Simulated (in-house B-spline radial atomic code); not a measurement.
Whole-atom quantities along the 5-electron series, configuration 1s2 2s2 2p1/2(1). Breit and QED terms are first order and not part of the total energy; the density at the nucleus is averaged over the nuclear charge. Computed with a radial B-spline atomic code at the basis-set limit: Dirac-Hartree-Fock, jj configuration that fills j = l - 1/2 first, finite nuclei.

```json
{"ion": "Fr82+", "Z": "87", "E/Z² (Eh)": "-1.5299", "Σ<r²> (bohr²)": "0.011978", "n(0)/Z³ (bohr⁻³)": "5.3128", "Lamb diamagnetic shielding (ppm)": "5495.61", "repulsion over attraction": "0.0091332", "Breit energy (eV)": "395.73", "self-energy (eV)": "663.92", "vacuum polarisation (eV)": "-152.02"}
{"ion": "Ra83+", "Z": "88", "E/Z² (Eh)": "-1.5357", "Σ<r²> (bohr²)": "0.011594", "n(0)/Z³ (bohr⁻³)": "5.5499", "Lamb diamagnetic shielding (ppm)": "5603.92", "repulsion over attraction": "0.0090129", "Breit energy (eV)": "411.73", "self-energy (eV)": "695.31", "vacuum polarisation (eV)": "-161.74"}
{"ion": "Ac84+", "Z": "89", "E/Z² (Eh)": "?", "Σ<r²> (bohr²)": "?", "n(0)/Z³ (bohr⁻³)": "?", "Lamb diamagnetic shielding (ppm)": "?", "repulsion over attraction": "?", "Breit energy (eV)": "?", "self-energy (eV)": "?", "vacuum polarisation (eV)": "?"}
{"ion": "Th85+", "Z": "90", "E/Z² (Eh)": "-1.5477", "Σ<r²> (bohr²)": "0.010866", "n(0)/Z³ (bohr⁻³)": "6.0583", "Lamb diamagnetic shielding (ppm)": "5828.17", "repulsion over attraction": "0.0087788", "Breit energy (eV)": "445.32", "self-energy (eV)": "762.22", "vacuum polarisation (eV)": "-183.02"}
{"ion": "Pa86+", "Z": "91", "E/Z² (Eh)": "-1.5539", "Σ<r²> (bohr²)": "0.010519", "n(0)/Z³ (bohr⁻³)": "6.4056", "Lamb diamagnetic shielding (ppm)": "5945.03", "repulsion over attraction": "0.0086641", "Breit energy (eV)": "463", "self-energy (eV)": "797.86", "vacuum polarisation (eV)": "-194.86"}
{"ion": "U87+", "Z": "92", "E/Z² (Eh)": "?", "Σ<r²> (bohr²)": "?", "n(0)/Z³ (bohr⁻³)": "?", "Lamb diamagnetic shielding (ppm)": "?", "repulsion over attraction": "?", "Breit energy (eV)": "?", "self-energy (eV)": "?", "vacuum polarisation (eV)": "?"}
{"ion": "Np88+", "Z": "93", "E/Z² (Eh)": "-1.5667", "Σ<r²> (bohr²)": "0.0098603", "n(0)/Z³ (bohr⁻³)": "7.0291", "Lamb diamagnetic shielding (ppm)": "6186.46", "repulsion over attraction": "0.0084419", "Breit energy (eV)": "500.05", "self-energy (eV)": "873.99", "vacuum polarisation (eV)": "-220.48"}
{"ion": "Pu89+", "Z": "94", "E/Z² (Eh)": "-1.5733", "Σ<r²> (bohr²)": "0.0095474", "n(0)/Z³ (bohr⁻³)": "7.272", "Lamb diamagnetic shielding (ppm)": "6310.88", "repulsion over attraction": "0.0083346", "Breit energy (eV)": "519.42", "self-energy (eV)": "914.66", "vacuum polarisation (eV)": "-234.21"}
{"ion": "Am90+", "Z": "95", "E/Z² (Eh)": "-1.5801", "Σ<r²> (bohr²)": "0.0092438", "n(0)/Z³ (bohr⁻³)": "7.6348", "Lamb diamagnetic shielding (ppm)": "6439.64", "repulsion over attraction": "0.0082279", "Breit energy (eV)": "539.51", "self-energy (eV)": "957.14", "vacuum polarisation (eV)": "-249.15"}
{"ion": "Cm91+", "Z": "96", "E/Z² (Eh)": "?", "Σ<r²> (bohr²)": "?", "n(0)/Z³ (bohr⁻³)": "?", "Lamb diamagnetic shielding (ppm)": "?", "repulsion over attraction": "?", "Breit energy (eV)": "?", "self-energy (eV)": "?", "vacuum polarisation (eV)": "?"}
{"ion": "Bk92+", "Z": "97", "E/Z² (Eh)": "-1.5944", "Σ<r²> (bohr²)": "0.0086641", "n(0)/Z³ (bohr⁻³)": "8.5315", "Lamb diamagnetic shielding (ppm)": "6709.04", "repulsion over attraction": "0.0080187", "Breit energy (eV)": "581.81", "self-energy (eV)": "1047.78", "vacuum polarisation (eV)": "-282.35"}
{"ion": "Cf93+", "Z": "98", "E/Z² (Eh)": "-1.6017", "Σ<r²> (bohr²)": "0.0083879", "n(0)/Z³ (bohr⁻³)": "8.9567", "Lamb diamagnetic shielding (ppm)": "6848.81", "repulsion over attraction": "0.007917", "Breit energy (eV)": "603.97", "self-energy (eV)": "1096.07", "vacuum polarisation (eV)": "-300.37"}
{"ion": "Es94+", "Z": "99", "E/Z² (Eh)": "-1.6093", "Σ<r²> (bohr²)": "0.00812", "n(0)/Z³ (bohr⁻³)": "9.4307", "Lamb diamagnetic shielding (ppm)": "6992.92", "repulsion over attraction": "0.0078166", "Breit energy (eV)": "626.9", "self-energy (eV)": "1146.46", "vacuum polarisation (eV)": "-319.66"}
```

Fill in the row of Ac84+.

E/Z² (Eh): -1.5417; Σ<r²> (bohr²): 0.011224; n(0)/Z³ (bohr⁻³): 5.8416; Lamb diamagnetic shielding (ppm): 5715.13; repulsion over attraction: 0.0088943; Breit energy (eV): 428.28; self-energy (eV): 728.06; vacuum polarisation (eV): -172.17.

Fill in the row of U87+.

E/Z² (Eh): -1.5602; Σ<r²> (bohr²): 0.010185; n(0)/Z³ (bohr⁻³): 6.62; Lamb diamagnetic shielding (ppm): 6063.36; repulsion over attraction: 0.008553; Breit energy (eV): 481.16; self-energy (eV): 835.09; vacuum polarisation (eV): -207.02.

Fill in the row of Cm91+.

E/Z² (Eh): -1.5872; Σ<r²> (bohr²): 0.0089491; n(0)/Z³ (bohr⁻³): 8.1059; Lamb diamagnetic shielding (ppm): 6572.86; repulsion over attraction: 0.0081221; Breit energy (eV): 560.34; self-energy (eV): 1001.49; vacuum polarisation (eV): -265.35.

With what power of Z does the column «vacuum polarisation (eV)» change over this range?

A fit of the logarithm of its size against log Z from Z = 87 to 99 has slope 5.75.

Timing: 13 timed runs behind this needed 0.09 to 0.14 s of wall time each (median 0.13 s), on one thread (processor not recorded).
